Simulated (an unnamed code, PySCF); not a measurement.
Reaction (SMILES): CC(C)CO → CC(C)C[O] + H atom (the H-O bond at the site shown breaks; other sites are not compared here)
Structures are relaxed separately at B3LYP-D3(BJ)/def2-TZVP in the unnamed code, one conformer each, not searched for the lowest. Frequencies are from the unnamed code or PySCF.

Wanted: bond dissociation energy (0 K, with B3LYP-D3(BJ) harmonic zero-point energies), in eV. Cores are frozen in the correlated levels unless marked. UHF or UKS for open shells. Spin-orbit coupling is left out. Non-relativistic. CBS(X,Y): correlation extrapolated as X^-3; Hartree-Fock from the larger set.

```json
[
 {"level": "B97M-V/def2-TZVPD", "program": "unnamed code", "bond dissociation energy (eV)": "4.20"},
 {"level": "PBE0/def2-SVP", "program": "unnamed code", "bond dissociation energy (eV)": "4.10"},
 {"level": "BHLYP-D4/def2-TZVPD", "program": "unnamed code + dftd4", "bond dissociation energy (eV)": "[?]"},
 {"level": "CAM-B3LYP-D3(BJ)/def2-TZVPD", "program": "unnamed code + dftd3", "bond dissociation energy (eV)": "4.28"},
 {"level": "CCSD/STO-3G", "program": "unnamed code", "bond dissociation energy (eV)": "3.74"},
 {"level": "CCSD/6-31G*", "program": "unnamed code", "bond dissociation energy (eV)": "[?]"},
 {"level": "CCSD/cc-pVQZ", "program": "unnamed code", "bond dissociation energy (eV)": "[?]"},
 {"level": "CCSD(T)/CBS(cc-pVTZ,cc-pVQZ)", "program": "unnamed code", "bond dissociation energy (eV)": "4.50"}
]
```

Question: Fill in the missing entries.

Answer: 
- BHLYP-D4/def2-TZVPD, bond dissociation energy (eV): 4.13
- CCSD/6-31G*, bond dissociation energy (eV): 3.80
- CCSD/cc-pVQZ, bond dissociation energy (eV): 4.40
